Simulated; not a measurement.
## Ligand exchange: C2H7BrSi + CHF3O → C2H8OSi + CBrF3

Gas-phase species: C2H7BrSi `CC[SiH2]Br`, singlet; CHF3O `OC(F)(F)F`, singlet; C2H8OSi `CC[SiH2]O`, singlet; CBrF3 `FC(F)(F)Br`, singlet. The partners trade Br for OH: Si–Br and C–OH bonds give way to Si–OH and C–Br.

Shapes, held fixed at every level: PBE0-D4/def2-TZVP. Flexible molecules stand in one conformer, not always the lowest. Programs: an electronic-structure code. The zero-point and thermal change to 298 K, harmonic and unscaled (PBE0-D4/def2-TZVP), is -4.2 kJ/mol.

Question: Estimate ΔH(298 K) of this reaction.

Answer: The highest level, CCSD(T)/def2-TZVPP, gives ΔH(298 K) = +60.7 kJ/mol; the levels span +54.2 to +116.0. The column of differences is taken from that level and isn't an error. No measured value is set beside it here. Relativity is left out for Br. Outer-core shells of Br are correlated, in sets that cover them unevenly.

```json
{"level": "HF/def2-SVP", "kind": "Hartree–Fock", "ΔH(298 K) (kJ/mol)": "+116.0", "less CCSD(T)/def2-TZVPP": "+55.3"}
{"level": "HF/def2-TZVPP", "kind": "Hartree–Fock", "ΔH(298 K) (kJ/mol)": "+82.5", "less CCSD(T)/def2-TZVPP": "+21.8"}
{"level": "PBE-D4/def2-TZVPP", "kind": "GGA", "ΔH(298 K) (kJ/mol)": "+54.2", "less CCSD(T)/def2-TZVPP": "-6.5"}
{"level": "PBE0-D4/def2-TZVPP", "kind": "global hybrid", "ΔH(298 K) (kJ/mol)": "+66.7", "less CCSD(T)/def2-TZVPP": "+6.0"}
{"level": "wB97M-V/def2-TZVPP", "kind": "range-separated hybrid", "ΔH(298 K) (kJ/mol)": "+60.4", "less CCSD(T)/def2-TZVPP": "-0.3"}
{"level": "B2PLYP/def2-TZVPP", "kind": "double hybrid", "ΔH(298 K) (kJ/mol)": "+55.8", "less CCSD(T)/def2-TZVPP": "-4.9"}
{"level": "MP2/def2-TZVPP", "kind": "perturbation theory", "ΔH(298 K) (kJ/mol)": "+59.4", "less CCSD(T)/def2-TZVPP": "-1.3"}
{"level": "CCSD(T)/def2-TZVPP", "kind": "coupled cluster or CI", "ΔH(298 K) (kJ/mol)": "+60.7", "less CCSD(T)/def2-TZVPP": "0.0"}
```

Run times: 28 timed runs behind this (inputs of 5 to 12 atoms) took 1.1 s to 1.9 min of wall time each (median 3.5 s), on 2 to 4 threads of Arm Neoverse V2 or Intel Xeon Platinum 8581C (where recorded). For example: PBE-D4/def2-TZVPP single point (4 runs), 1.1 to 2.1 s each; CCSD(T)/def2-SVP single point (4 runs), 1.6 to 4.5 s each; wB97M-V/def2-TZVPP single point (4 runs), 4.1 to 8 s each; PBE0-D4/def2-TZVP vibrational analysis (4 runs), 26 s to 1.9 min each. The times give a sense of scale, and aren't a controlled comparison. Some hosts were shared, so the times are rough. The program was a development build.
